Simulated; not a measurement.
Charge is removed step by step from the 6d5/2 level of neutral tennessine, starting from [Rn] 5f14 6d(3/2: 4, 5/2: 6) 7s2 7p5. All-electron calculation, Dirac Kohn-Sham, PBE, spin-unpolarised, spherical densities, finite nucleus; open shells fill j = l - 1/2 first; Fermi nuclear charge, rms radius 6.13 fm (estimated from 0.836 A^(1/3) + 0.57 fm). Program: a radial shooting solver on a logarithmic mesh with Libxc functionals. At the starting occupation the eigenvalue is -27.274 eV. Estimate the energy to remove one whole electron from this level, the eigenvalue at the end, and how far E(n) bends from a straight line.

Answer. Delta-SCF 32.928 eV; final eigenvalue -38.839 eV; the deviation from the straight line is -1.448 eV at 0.5 electron removed, the largest on the grid computed. Slater's transition state (half an electron removed) gives 32.864 eV. Integrating minus the eigenvalue over the occupation (Janak's theorem) gives 32.928 eV. The mean slope of the eigenvalue, de/dn, is 11.6 eV per electron.

Timing: 5 timed runs behind this took 0.23 s of wall time each, on one thread (processor not recorded).
